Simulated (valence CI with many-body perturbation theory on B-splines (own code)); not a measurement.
Questions on Og68+

Calculated by relativistic CI+MBPT: four valence electrons over a frozen Dirac-Fock core [Kr] 4d10, radial functions for each j: 8 s, 8 p, 9 d, 9 f, 6 g, 3 h, 2 i, with the one-electron correlation potential Σ1 (screened to all orders), the two-electron term Σ2, the three-electron term Σ3, Breit, model QED; selected single and double excitations, second order for the rest (own B-spline code, finite nucleus).

No measured spectrum was set against this ion. As an estimate, large intervals hold to a few tenths of a per cent, small ones and those within an open d or f shell to about a per cent. Only levels of the ground parity were solved; by the run's estimate the other parity begins above the list, which can be wrong where configurations are misplaced. The start configuration was taken from a lighter ion of the sequence.

Levels are named by their leading jj configuration (3d3/2^4 stands for four electrons in 3d with j = 3/2), which in mixed levels can hold well under half, so a name can repeat and another be missing.

Rates and lifetimes use the calculated energies. Strong lines usually hold to 10 to 20 %, long lifetimes can be off by a factor of two.

(1) What is the ground level?

(2) How well does LS coupling describe the low levels?

(3) Name the longest-lived excited levels whose lifetime is computed, and their main decay.

(4) What is the ionisation energy?

Results:

(1) (4f5/2^4) J=4, composition 41 % 4f⁴ ³H + 30 % 4f⁴ ⁵I + 12 % 4f⁴ ¹G, g = 0.805.

(2) Among the lowest 20 levels the leading LS term, summed over configurations, holds 39 % on average. For single configurations the figures are 39 % in LS and 99 % in jj coupling. Terms mix most in the J = 5 level at 553190 cm⁻¹, where the leading one holds 25 %.

(3) (4f5/2^4) J=2 at 63639 cm⁻¹ lives 20.6 s, mostly by E2 to (4f5/2^4) J=4; (4f5/2^3 4f7/2) J=8 at 496310 cm⁻¹ lives 4.68 s, mostly by M1 to (4f5/2^3 4f7/2) J=7; (4f5/2^3 4f7/2) J=7 at 493050 cm⁻¹ lives 792 ms, mostly by M1 to (4f5/2^3 4f7/2) J=6.

(4) 4800.8 eV.

The calculation behind this took 4.3 min (wall time) on one thread of Arm Neoverse V1. The host was shared with other jobs, which can slow a run.
